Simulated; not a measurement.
Values are calculated unless marked as measured or tabulated.
Species: Fr8+. Configuration: [Xe] 4f14 5d10 6s1. Level of theory: non-relativistic Kohn-Sham, LB94 model potential, spin-polarised, spherical densities, point nucleus; open shells are filled with parallel spins first (spin-orbit coupling, left out, can overturn this in heavy ions); relativity is left out, which matters for an element this heavy (a radial shooting solver on a logarithmic mesh with Libxc functionals).

X-ray form factor f0, the Fourier transform of the density (f0(0) = 79):

sin(theta)/lambda (1/angstrom)  f0 (electrons)
0.05                                    78.497
0.1                                     77.037
0.15                                    74.760
0.2                                     71.864
0.25                                    68.567
0.3                                     65.072
0.4                                     58.126
0.5                                     51.864
0.6                                     46.561
0.8                                     38.445
1                                       32.341
1.25                                    26.129
1.5                                     21.271
2                                       15.529

Time and hardware: the run behind this needed 0.36 s of wall time on one thread (processor not recorded).
